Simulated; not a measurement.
Molecule: C₆H₇BO₂, charge 0, multiplicity 1. SMILES: c1(ccccc1)B(O)O
Geometry: optimised at B3LYP-D3(BJ)/def2-TZVP.

Wanted: vertical triplet-singlet gap (E(triplet) - E(singlet); each state is the SCF solution reached for its spin; the UHF <S^2> is 2.25 for the triplet (pure: 2.00); for the triplet the Hartree-Fock reference is unstable and T1 is 0.033; for the singlet the Hartree-Fock reference is unstable and T1 is 0.012), in kcal/mol. Frozen core in correlated methods unless marked; unrestricted references for open shells; no spin-orbit coupling. Non-relativistic. 

| level | program | vertical triplet-singlet gap (kcal/mol) |
|---|---|---|
| SVWN5/def2-TZVPD | unnamed code | 97.8 |
| r2SCAN/def2-TZVPD | unnamed code | ___ |
| B3LYP/def2-TZVPD | unnamed code | 94.8 |
| PBE0/def2-TZVPD | unnamed code | 93.3 |
| CAM-B3LYP/def2-TZVPD | unnamed code | 94.8 |
| wB97M-V/def2-TZVPD | unnamed code | ___ |
| wB97X-V/def2-TZVPD | unnamed code | 97.6 |
| B2PLYP/def2-TZVPD | unnamed code | ___ |
| CCSD/aug-cc-pVDZ | unnamed code | 96.1 |

### Question
Complete the blanks.

### Answer

- r2SCAN/def2-TZVPD, vertical triplet-singlet gap (kcal/mol): 90.7
- wB97M-V/def2-TZVPD, vertical triplet-singlet gap (kcal/mol): 99.1
- B2PLYP/def2-TZVPD, vertical triplet-singlet gap (kcal/mol): 100.0
